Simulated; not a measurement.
Values are calculated unless marked as measured or tabulated.
Task: Valence configurations of Ra II (all share [Rn]). Code: a radial shooting solver on a logarithmic mesh with Libxc functionals. Model: Dirac Kohn-Sham, PBE, spin-unpolarised, spherical densities, finite nucleus; open shells fill j = l - 1/2 first; Fermi nuclear charge, rms radius 5.7211 fm. Order these by energy: 7p1; 6d1; 5f1; 5f0.5 7s0.5; 7s1.

Result: From the lowest, in eV above it: 7s1 0.000; 6d1 1.450; 7p1 2.565; 5f0.5 7s0.5 2.691; 5f1 5.407. NIST lists [Rn] 7s1 as the ground configuration; this level of theory agrees among the configurations tried. The energies are those of spherical spin-averaged densities, not of single terms.

Timing: 5 timed runs behind this took 0.16 to 0.22 s of wall time each (median 0.17 s), on one thread (processor not recorded).
